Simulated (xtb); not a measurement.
The aim was a calculation of C4H3S (SMILES [c]1cccs1), doublet, geometry from GFN2-xTB with xtb 6.7.1 with GFN2-xTB with ALPB(water).

xtb was given this input:
```
$ xtb mol.xyz --gfn 2 --chrg 0 --uhf 1 --alpb benzeene --json

# file mol.xyz
8

S     -0.00127787     0.06970181     1.20878531
C     -0.01316788     1.23910850    -0.02540317
C      0.01247167    -1.17275513     0.00395312
C     -0.00754797     0.76302635    -1.27874893
C      0.00761731    -0.66385036    -1.25401862
H      0.02325580    -2.19950722     0.31126409
H     -0.01339697     1.35042145    -2.17665447
H      0.01434834    -1.25931936    -2.14986897
```

What the program printed (banner, timings and long lists left out):

```
   ID    Z sym.   atoms
    1   16 S      1
    2    6 C      2-5
    3    1 H      6-8

           -------------------------------------------------
          |                Calculation Setup                |
           -------------------------------------------------

########################################################################
[ERROR] Program stopped due to fatal error
-2- Could not setup defaults
-1- solv_model_loadInternalParam: solvent: 'benzeene' is not parametrized
########################################################################
```

### Question
Find the mistake and give the fix.

### Answer
The solvent name is misspelt. The program stops before any SCF cycle: `-1- solv_model_loadInternalParam: solvent: 'benzeene' is not parametrized`. Mend: a solvent from the ALPB list, here water, as was the aim.
```diff
-$ xtb mol.xyz --gfn 2 --chrg 0 --uhf 1 --alpb benzeene --json
+$ xtb mol.xyz --gfn 2 --chrg 0 --uhf 1 --alpb water --json
```
The mended run converges to -13.20112 Eh.
